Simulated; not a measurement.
One group Y is varied and pulled off as a radical: cubic cage (HSiO1.5)7(YSiO1.5). Gas-phase values, no solvent. Each species was relaxed from one start; no search for lower structures was made at this level. Strings in code marks are SMILES.

The LUMO from two functionals at the same geometries (PBE-D3(BJ)/def2-SVP), both: PBE-D3(BJ)/def2-SVP and PBE0-D3(BJ)/def2-SVP.

| species | PBE0-D3(BJ)/def2-SVP (eV) |
|---|---|
| Y = methyl (cubic cage (HSiO1.5)7(methylSiO1.5)) | 0.56 |
| Y = ethyl | 0.51 |
| Y = allyl | 0.21 |
| Y = cyclopentyl (cubic cage (HSiO1.5)7(cyclopentylSiO1.5)) | 0.55 |

Problem. What does PBE-D3(BJ)/def2-SVP give for each?

Solution. 
- Y = methyl (cubic cage (HSiO1.5)7(methylSiO1.5)): -0.26
- Y = ethyl: -0.31
- Y = allyl: -0.81
- Y = cyclopentyl (cubic cage (HSiO1.5)7(cyclopentylSiO1.5)): -0.28
Over these rows, drawn at random from the members with no instability flagged (it was tested for open shells, ions and some series alone), PBE minus PBE0-D3(BJ): mean -0.87 eV, from -1.03 eV to -0.82 eV.
